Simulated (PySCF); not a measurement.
Species: RuCp(CO)2(SCN), C8H5NO2RuS (singlet state).
Structure used (PBE0-D3(BJ)/def2-SVP), in Å, numbered top down from 1:
```
atom  x, y, z in Å
Ru1   -0.0715    0.4500   -0.5109
C2     0.7721   -0.7417    1.1873
C3    -0.5967   -1.0969    1.0524
C4    -1.3967    0.0590    1.2646
C5    -0.5071    1.1500    1.5469
C6     0.8274    0.6589    1.5031
H7     1.6160   -1.4203    1.0739
H8    -0.9590   -2.0852    0.7716
H9    -2.4837    0.1007    1.2374
H10   -0.8015    2.1741    1.7732
H11    1.7293    1.2385    1.6946
C12    1.4785    0.7405   -1.5138
O13    2.4464    0.9165   -2.0935
C14   -0.9444    1.8477   -1.3911
O15   -1.4841    2.7306   -1.8786
S16   -0.8192   -1.0871   -2.2071
C17    0.2174   -2.3635   -1.8512
N18    0.9205   -3.2548   -1.5809
```

Method: PySCF, TDDFT PBE0/def2-SVPD, vertical, gas phase, core orbitals frozen in the response, def2 core potentials past Kr. Spin–orbit coupling is left out.

Transition dipole moments from the ground state, in atomic units and in the frame of the coordinates above (overall signs are arbitrary), for the states with f of 0.002 or more among the lowest 8:

```tsv
state	E (eV)	μx	μy	μz
S2	3.894	0.005	0.054	0.192
S3	3.975	0.008	0.195	0.149
S4	4.387	-0.016	-0.288	-0.511
S5	4.538	0.057	0.231	0.259
S6	4.690	0.049	-0.117	0.082
S7	4.748	0.007	-0.035	-0.226
S8	4.888	-0.001	0.097	0.135
```

Task: Work out the oscillator strengths.

Result: f = (2/3) ΔE |μ|² with ΔE in hartree (27.2114 eV).

```csv
state,|μ|² (au),|μ| (D),f
S2,0.040,0.51,0.004
S3,0.060,0.62,0.006
S4,0.344,1.49,0.037
S5,0.124,0.89,0.014
S6,0.023,0.38,0.003
S7,0.052,0.58,0.006
S8,0.028,0.42,0.003
```

Task: What angle do the transition dipoles of S4 and S5 make?

Result: |cos θ| = |μa·μb| / (|μa| |μb|) = 0.97, so θ ≈ 14° (taken between 0 and 90°, since the signs are arbitrary).

Task: How is the summed strength of these states shared among x, y and z?

Result: (2/3) Σ ΔE μα² gives 0.001 for x, 0.022 for y and 0.050 for z, 0.072 in all.

Task: What peak molar absorption coefficient would the strongest computed level give as a lone Gaussian band 0.4 eV wide at half height?

Result: ε(max) = 2.175×10⁸ f / FWHM, with the width in cm⁻¹. S4: 2.175×10⁸ × 0.0370 / 3226 ≈ 2500 L mol⁻¹ cm⁻¹.

Run time: the TDDFT PBE0/def2-SVPD run behind this (18 atoms in its input) took 8.2 min of wall time on one thread of Intel Xeon at 2.5 GHz, with a peak memory of 1.6 GiB. The host was shared, so the time is rough.
